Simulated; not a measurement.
`COB(F)F` + `C=N` → `C=NB(F)F` + CH₃OH at 500 K and 1 bar (ligand exchange at a B–O bond).

Isolated molecules relaxed with PBE0-D4/def2-TZVP; ΔE leaves out vibrations. CCSD(T)/CBS adds triple-zeta CCSD(T) − MP2 to the extrapolated MP2 energy (def2 sets, frozen cores). This one scheme is used for every species. Each species was taken in one conformer, which may not be the lowest.

```
   species  CCSD(T)/CBS energy (Eh)  H − E (kJ/mol)  S (J/(mol·K))
 `COB(F)F`               -339.57759           174.5          363.5
     `C=N`                -94.52360           124.2          249.5
`C=NB(F)F`               -318.45710           140.6          349.2
     CH₃OH               -115.61712           157.0          265.4
```

H − E and S are ideal-gas, rigid-rotor, harmonic terms from PBE0-D4/def2-TZVP, for one conformer and one mirror image of each species. 1 Eh = 2625.50 kJ/mol, R = 8.31446 J/(mol·K).

Problem. By hand: ΔE, ΔH, ΔS and ΔG.

Solution. ΔE = (-318.45710) + (-115.61712) − (-339.57759) − (-94.52360) = 0.02697 Eh = 70.8 kJ/mol. Δ(H − E) = 140.6 + 157.0 − 174.5 − 124.2 = -1.1, so ΔH = 69.7 kJ/mol. ΔS = 349.2 + 265.4 − 363.5 − 249.5 = 1.6 J/(mol·K). ΔG = 69.7 − 500 × (1.6)/1000 = 68.9 kJ/mol.

Problem. By hand: the equilibrium constant, and the temperature at which ΔG would vanish if ΔH and ΔS stayed fixed.

Solution. log₁₀ K = −ΔG/(RT ln 10) = -7.2. ΔG = 0 at ΔH/ΔS = 43562 K, far beyond where these terms or the molecules hold.

The number of gas molecules stays the same, so ΔS is small and ΔH decides. A doubt of 5 kJ/mol in ΔE shifts log₁₀ K by 0.5 here. Other conformers and mirror images would add mixing entropy, several J/(mol·K) or more a flexible species. Modes under 60 cm⁻¹, often nearly free rotors, make the harmonic entropy too high. These are equilibria of isolated gas molecules and say nothing of rates. Largest T1 diagnostic: 0.013 (customary marks: 0.02 for closed shells, 0.045 for open ones).

Wall times of runs on species here (5 to 8 atoms): PBE0-D4/def2-TZVP relaxation (4 runs), 6 to 45 s each; PBE0-D4/def2-TZVP vibrational analysis (4 runs), 11 s to 1.9 min each. They ran on 2 threads of Arm Neoverse V2 (where recorded). Some hosts were shared, and the program was a development build.
